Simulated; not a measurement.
Reactions of `O[SiH](O)S`.

Computed with an electronic-structure code on PBE0-D4/def2-TZVP structures; ΔE is electronic, products minus reactants. CCSD(T)/CBS is the MP2 limit (def2-TZVPP, def2-QZVPP) plus CCSD(T) − MP2 in def2-TZVPP, frozen cores. This one scheme is used for every species, atoms too. No spin–orbit coupling; open shells (•) take unrestricted orbitals. Spin–orbit coupling would lower the free atoms: a little for O, S, Si. One conformer a species, not always the lowest. Close contacts that the SMILES don't draw, and that count in the energies: S···B 2.13 Å in `CB[SiH](O)S`.

```tsv
reaction	MP2/CBS(def2) (kcal/mol)
`O[SiH](O)S` → `[SH]`• + `O[SiH]O`•	102.4
`O[SiH](O)S` + `C[SiH2]N` → `C[SiH2]N[SiH](O)O` + H₂S	-4.1
`O[SiH](O)S` → 4 H• + 2 O• + S• + Si•	712.2
`O[SiH](O)S` + `CB(C)C=O` → `O=C[SiH](O)S` + `CB(C)O`	-4.5
`O[SiH](O)S` + `BC` → `CB[SiH](O)S` + H₂O	31.2
`O[SiH](O)S` + H₂S → `O[SiH](S)S` + H₂O	9.0
`O[SiH](O)S` + H₂ → `O[SiH2]S` + H₂O	22.2
`O[SiH](O)S` + NH₃ → `N[SiH](O)S` + H₂O	9.7
`O[SiH](O)S` + `O[Si](F)(F)F` → `O[SiH](O)O[Si](F)(F)F` + H₂S	-17.0
`O[SiH](O)S` + `C[SiH](O)O` → `C[SiH](O)O[SiH](O)O` + H₂S	-18.1
```

Problem. Give the CCSD(T)/CBS values in the same order. (Best estimate.)

Solution. The calculation gave: 98.6, -4.9, 695.7, -5.2, 31.7, 10.1, 20.9, 10.0, -18.1, -19.1 kcal/mol.

Largest T1 diagnostic: 0.015, for `O[SiH]O`•.

Wall-clock times of runs on species here: PBE0-D4/def2-TZVP vibrational analysis (17 runs), 0.15 s to 4.7 min each. They ran on 2 to 4 threads of various AMD EPYC, Arm Neoverse and Intel Xeon processors (where recorded), plus one NVIDIA H100 GPU for one of the runs. Some shared hosts and GPUs; development build.
